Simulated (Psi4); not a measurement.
CH5AlOS, singlet, geometry from GFN2-xTB (such geometries of metal compounds can be far from the true shape).

Psi4 was given this input:
```
memory 2 GB

molecule {
0 1
  Al   -0.31419866    0.09758664    1.15637395
  H    -1.25023268   -0.34160230    2.26347346
  O     0.87817863    1.18028832    1.46477938
  H     1.53099736    1.80783073    1.74281104
  S    -0.63819981   -0.78087435   -0.84293944
  C     0.69345901   -0.01157515   -1.85179192
  H     1.28849321    0.66797809   -1.24660825
  H     0.22348075    0.52681682   -2.66857543
  H     1.31685796   -0.80851563   -2.24441471
}

set basis def2-svp
set freeze_core true

energy('mp4')
print_variables()
```

Predict the total energy from MP4/def2-SVP in Psi4.

-755.4653 Eh

Give the nuclear repulsion energy at the level MP4/def2-SVP.

200.9863 Eh

What number of basis functions does MP4/def2-SVP give?

89

Give the MP2 correlation energy at the level MP4/def2-SVP.

-0.5225 Eh

Roughly what does it cost on one core?

about 17 core-seconds (a rough figure).
